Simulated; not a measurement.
CH5FOSSi can be A, `O[SiH](F)CS`, or B, `OC(F)[SiH2]S`.

Calculated with an electronic-structure code (gas phase, PBE0-D4/def2-TZVP geometries, no zero-point term in ΔE). CBS: MP2 limit from def2 TZ/QZ plus the TZ coupled-cluster correction, frozen cores. Functionals use def2-TZVPP. B3LYP here is the variant with VWN-RPA as its local correlation; programs differ in this. One conformer a species, not always the lowest.

A:

Z-matrix (Å, degrees):
```
Si
F 1 1.598
C 1 1.869 2 106.2
O 1 1.629 2 110.5 3 121.5
H 1 1.477 2 108.0 3 -122.4
S 3 1.822 1 111.3 2 82.7
H 3 1.091 1 113.3 2 -152.8
H 3 1.093 1 109.5 2 -33.5
H 4 0.961 1 115.7 2 -66.9
H 6 1.343 3 96.7 1 75.2
```

B:

```xyz
10

O    -0.542   -1.536    0.828
C    -0.871   -0.666   -0.179
F    -0.431   -1.164   -1.414
Si   -0.051    1.050    0.037
S     1.988    0.646    0.551
H     0.393   -1.414    1.048
H    -1.963   -0.636   -0.233
H    -0.174    1.860   -1.198
H    -0.622    1.756    1.208
H     2.273    0.103   -0.647
```

(1) Which isomer does CCSD(T)/CBS put lower? Give the gap. (Best estimate.)

(2) Give E(B) − E(A) in kJ/mol with CCSD(T)/def2-TZVPP, B3LYP-D4, CCSD/def2-TZVPP, PBE-D4, HF/def2-TZVPP, r2SCAN-D4, ωB97M-V. (Estimate.)

Largest T1 diagnostic: 0.012.

## Answers

(1) The calculation gave: A, by 299.6 kJ/mol.

(2) Computed: CCSD(T)/def2-TZVPP 293.4, B3LYP-D4 283.2, CCSD/def2-TZVPP 297.5, PBE-D4 259.2, HF/def2-TZVPP 304.3, r2SCAN-D4 282.5, ωB97M-V 287.2. None reverses the order clearly.

From PBE to PBE0 (25 % exact exchange), in def2-TZVPP and without D4, E(B) − E(A) moves by +14.1 kJ/mol.

Wall times of runs on species here (10 atoms): PBE-D4/def2-TZVPP single point (2 runs), 1.9 to 2 s each; PBE0-D4/def2-TZVPP single point (2 runs), 2.4 to 2.5 s each; B3LYP-D4/def2-TZVPP single point (2 runs), 3.6 to 3.8 s each; wB97M-V/def2-TZVPP single point (2 runs), 9 to 9.5 s each; PBE0-D4/def2-TZVP relaxation (2 runs), 30 to 40 s each; CCSD(T)/def2-TZVPP single point (2 runs), 1.8 to 2.1 min each. They ran on 4 threads of Arm Neoverse V2. The hosts were shared, and the program was a development build.
